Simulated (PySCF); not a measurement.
Mayer bond orders and bond lengths

C₆H₈F₄.
SMILES with atom numbers: `[F:1][CH:2]([F:3])[CH:4]1[C@@H:5]([F:6])[CH2:7][CH2:8][C@@H:9]1[F:10]` (hydrogens: H11 on C2; H12 on C4; H13 on C5; H14, H15 on C7; H16, H17 on C8; H18 on C9)

Structure used (PBE0-D3(BJ)/def2-SVP), in Å, numbered top down from 1:
```
atom  x, y, z in Å
F1     2.7963   -0.6077   -0.2577
C2     1.6975   -0.5480    0.5290
F3     1.6726    0.6924    1.0815
C4     0.4628   -0.8029   -0.3076
C5    -0.8172   -0.9015    0.5255
F6    -0.6139   -1.5788    1.7054
C7    -1.2554    0.5425    0.7533
C8    -0.7270    1.3192   -0.4646
C9     0.1442    0.3429   -1.2622
F10   -0.5941   -0.1796   -2.3095
H11    1.8031   -1.2809    1.3446
H12    0.6614   -1.7233   -0.8759
H13   -1.5732   -1.4584   -0.0511
H14   -2.3429    0.6250    0.8859
H15   -0.7821    0.8906    1.6827
H16   -0.1374    2.1921   -0.1547
H17   -1.5277    1.6768   -1.1273
H18    1.0484    0.8018   -1.6904
```

Bond orders from the PBE0/pcSseg-1 density (PySCF). Isolated species at its PBE0-D3(BJ)/def2-SVP geometry (one conformer only).

**Question.** Where do the orders between heavy atoms depart from those drawn in the SMILES?

**Answer.** The largest departure is 0.144, at C9–F10 (drawn single, 0.856). Drawn single, order below 0.88: C9–F10 (0.856).

**Question.** Set the Mayer orders of the bonds between heavy atoms beside their lengths.

**Answer.** 
```csv
bond,drawn as,length (Å),Mayer order
F1–C2,single,1.353,0.949
C2–F3,single,1.358,0.941
C2–C4,single,1.513,0.956
C4–C5,single,1.530,0.978
C5–F6,single,1.376,0.884
C5–C7,single,1.526,1.015
C7–C8,single,1.538,1.020
C8–C9,single,1.532,0.996
C9–F10,single,1.384,0.856
C9–C4,single,1.525,0.978
```

By pair of heavy elements: C–F: lowest C9–F10 (0.856, 1.384 Å), highest F1–C2 (0.949, 1.353 Å). C–C: lowest C2–C4 (0.956, 1.513 Å), highest C7–C8 (1.020, 1.538 Å); in 8 of the 15 pairs the longer bond (by over 0.003 Å) has the higher order (by 0.02 or more).

**Question.** And the bonds to hydrogen?

**Answer.** C–H: 0.93 to 0.96 (8 bonds).

**Question.** Sum the orders of all bonds at each heavy atom with more than one neighbour and set the sums beside the valence in the SMILES.

**Answer.** C2 3.795 (drawn 4), C4 3.841 (drawn 4), C5 3.819 (drawn 4), C7 3.918 (drawn 4), C8 3.898 (drawn 4), C9 3.786 (drawn 4). Orders between atoms that aren't bonded are not in these sums.

Mayer orders depend on the basis set.

Cost: the PBE0/pcSseg-1 NMR shielding run behind this (18 atoms in its input) took 61 s of wall time on one thread of Arm Neoverse V1, with a peak memory of 0.87 GiB. The host was shared with other jobs, which can slow a run.
